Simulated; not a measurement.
The numbers below are computed, except where a source is named.
Q: Coulomb parameter of the 5f shell of neutral californium in the model configuration [Rn] 5f9 6d1 7s2, as a second difference U = [E(n + 0.25) + E(n - 0.25) - 2 E(n)] / (0.25)^2 with all orbitals relaxed. "Bare": the charge of the atom changes with n. "Screened": the 6d shell takes up the change at fixed total charge, which measures U(5f,5f) + U(6d,6d) - 2 U(5f,6d). Code: a radial shooting solver on a logarithmic mesh with Libxc functionals. Model: scalar-relativistic Kohn-Sham, PBE, spin-unpolarised, spherical densities, point nucleus. Estimate both.

A: U(bare) = 10.727 eV, U(screened by 6d) = 3.220 eV, against the Slater integral F0(5f,5f) = 21.755 eV with frozen orbitals. The step up makes a negative ion, whose loosely bound charge lowers the bare value.

Timing: 5 timed runs behind this took 0.16 to 0.22 s of wall time each (median 0.2 s), on one thread (processor not recorded).
